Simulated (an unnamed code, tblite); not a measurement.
Cost and result up the ladder for Ga(H2O)F3 (GaOF3H2) (7 atoms). Total charge 0; singlet. Geometry: PBE-D4/def2-SVP.

```xyz
7

Ga    0.661    0.168    0.553
O    -0.960    0.214   -0.752
H    -1.578   -0.414   -0.316
H    -0.612   -0.264   -1.537
F     1.038    1.808    1.053
F     1.681   -0.621   -0.663
F    -0.230   -0.891    1.662
```

The unnamed code on 2 threads of AMD EPYC 7R13 on a shared host; xTB runs through tblite. Times are rough, summed over both states, and most runs start from the orbitals of an earlier one. PBE0-D4/def2-TZVP serves as the yardstick here, not as an exact answer. The other state is a doublet.

The xTB rows come from tblite. HOMO above LUMO, or a gap near zero within one spin, warns that the state may not be the lowest or that an electron is smeared out.

Raw xTB energies of ions are shifted by several eV.

```json
{"level": "GFN1-xTB", "functions": "29"}
{"level": "GFN2-xTB", "functions": "27"}
{"level": "PBE-D4/def2-TZVP", "functions": "184", "wall time": "10 s"}
{"level": "PBE0-D4/def2-TZVP (with forces)", "functions": "184", "wall time": "22 s"}
```

(1) Estimate what each level gives for the vertical IE (eV).

## Answers

(1) 
| level | vertical IE (eV) | difference from PBE0-D4/def2-TZVP (eV) | remarks |
| --- | --- | --- | --- |
| GFN1-xTB | 17.17 | 3.86 | – |
| GFN2-xTB | 17.41 | 4.10 | – |
| PBE-D4/def2-TZVP | 12.34 | -0.97 | gap within one spin near zero (+1 doublet) |
| PBE0-D4/def2-TZVP (with forces) | 13.31 | 0.00 | – |
